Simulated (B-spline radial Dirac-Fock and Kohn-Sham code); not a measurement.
## Radiative decay of the 3d3/2 hole in Pa⁵⁺

System: the Pa⁵⁺ ion, configuration [Xe] 4f14 5d10 6s2 6p6.

These are calculated numbers from a radial atomic solver; the model is one-electron (LDA, Dirac) transition rates at Dirac-Fock energies.

| line | multipole | energy (eV) | width (meV) | share (%) |
| --- | --- | --- | --- | --- |
| Mζ2 | E1 | 2381.4 | 6.57 | 3.98 |
| M4-N3 | E1 | 2598.6 | 0.592 | 0.359 |
| Mβ | E1 | 3243.3 | 156 | 94.4 |
| M4-O2 | E1 | 3363.9 | 1.51 | 0.914 |
| M4-O3 | E1 | 3414.3 | 0.137 | 0.0832 |
| M4-P2 | E1 | 3592.8 | 0.315 | 0.191 |

The listed lines hold 99.9 % of the radiative rate. The radiative width is 0.165 eV in the length form and 0.166 eV in the velocity form; the two differ because the transition energies are not eigenvalue differences of the potential that gave the orbitals.
